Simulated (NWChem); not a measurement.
AlH5O4; SMILES of its parts O.[OH][Al]([OH])[OH]

```xyz
10

Al     0.0383     0.2197     0.1266
O      1.5287    -0.5877    -0.2334
H      2.3475    -0.4916     0.2519
O     -0.9707    -0.4501     1.3617
H     -1.4355     0.0974     1.9952
O     -0.1765     1.8939    -0.1623
H      0.3638     2.3913    -0.7765
O     -0.8058    -0.9602    -1.2170
H     -1.4065    -1.4279    -0.6107
H     -0.0464    -1.5511    -1.3664
```
Atoms are numbered in this order, from 1.

Level: PBE0/def2-SVP (NWChem), optimised geometry, unscaled harmonic frequencies. 

**Question.** List the harmonic frequencies with IR intensities, and the thermochemistry.

**Answer.** 
```
frequency (cm⁻¹)  IR intensity (km/mol)
----------------  ---------------------
97                                  6.8
141                                19.8
210                               191.4
217                                11.6
242                                29.9
271                                80.6
294                               119.6
296                                38.1
405                                55.5
453                                76.2
590                                89.0
602                               225.3
639                               138.1
683                               514.7
697                                 2.3
729                                 6.5
901                               177.6
912                               156.4
1602                               86.0
3725                               72.1
3812                              223.0
3990                               78.9
3993                               62.8
4004                               73.4
```

The zero-point energy is 42.2 kcal/mol and the thermal correction to the enthalpy at 298.15 K (with zero-point energy) comes out as 48.1 kcal/mol. The heat capacity Cv is 29.7 cal/(mol K). The entropy at 298.15 K and 1 atm (symmetry number 1) is 86.9 cal/(mol K) and the dipole moment is 1.58 D.

Rigid rotor and harmonic oscillator; modes under 100 cm⁻¹ make the entropy uncertain.
